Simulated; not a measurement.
Abridged output of a molecular run:

```
Functional definition: HF
1333 factors; integrals over basis functions are off by at most 1.6e-3 eV
mean field evaluation 1: about -9030.6263 eV, gradient 3.1e1 eV
mean field evaluation 2: about -9030.7301 eV, gradient 3.0e1 eV
mean field evaluation 4: about -9033.7684 eV, gradient 3.5e0 eV
mean field evaluation 8: about -9033.8160 eV, gradient 1.7e-1 eV
mean field -9033.81619815 eV, -331.9866219415 hartree, gradient 1.0e-6 eV, S^2 0.000000; 0 other end points of the search recorded, 0 dependent functions left out; unrestricted orbitals would lower it
8 core orbitals not correlated: weight in the atoms' cores, before any rotation towards them, 1.000 or more for the frozen orbitals, at most 0.000 for the correlated occupied ones
reference -9033.81619815 eV, -331.9866219415 hartree; 18, 18 occupied and 96, 96 virtual orbitals, 1333 factors
second order -15.81418612 eV of doubles, -0.00000000 eV of singles
cycle   1  -16.94623382 eV  change    -1.1e0 eV  update   1.0e-1
cycle   2  -17.50583173 eV  change   -5.6e-1 eV  update   3.3e-2
cycle   3  -17.59590412 eV  change   -9.0e-2 eV  update   1.3e-2
cycle   4  -17.59419117 eV  change    1.7e-3 eV  update   4.1e-3
cycle   5  -17.59397763 eV  change    2.1e-4 eV  update   1.6e-3
cycle   6  -17.59388283 eV  change    9.5e-5 eV  update   6.3e-4
cycle   7  -17.59385117 eV  change    3.2e-5 eV  update   2.6e-4
cycle   8  -17.59390627 eV  change   -5.5e-5 eV  update   1.0e-4
cycle   9  -17.59390234 eV  change    3.9e-6 eV  update   3.8e-5
perturbative correction -0.61571435 eV, -0.0226270848 hartree
Total energy: -9052.02581484 eV, -332.6558130118 hartree
```

Its atoms:

Cartesian coordinates in Å:
```
C -0.5429 -0.7862 -1.9779
C 0.1323 0.1734 -1.3373
B 0.2132 0.2915 0.2039
C 0.6231 1.6571 0.8478
In -0.3142 -1.4852 1.5096
H -0.6493 -0.8100 -3.0588
H -1.0449 -1.5848 -1.4360
H 0.5931 0.9468 -1.9563
H 1.1151 1.5920 1.8209
H 1.2176 2.2967 0.1868
H -0.3217 2.1950 1.0288
H -1.9244 -1.9834 1.9423
H 0.9028 -2.5030 2.2263
```

(1) Which basis set was used?
A. def2-SVPD
B. def2-QZVPP
C. def2-SVP
D. def2-TZVPP

(2) Write the keys of the input that set method, charge and spin (a neutral closed shell needs none for the last two).

## Answers

(1) C. It gives 122 functions.

(2) 
```yaml
correlation: {method: ccsd_t}
```

Wall times of runs on this molecule (13 atoms): CCSD(T)/def2-SVP single point, 3.6 s; CCSD(T)/def2-TZVPP single point, 1.7 min. They ran on 4 threads of AMD EPYC 9R45. The hosts were shared with other jobs. The program was a development build.
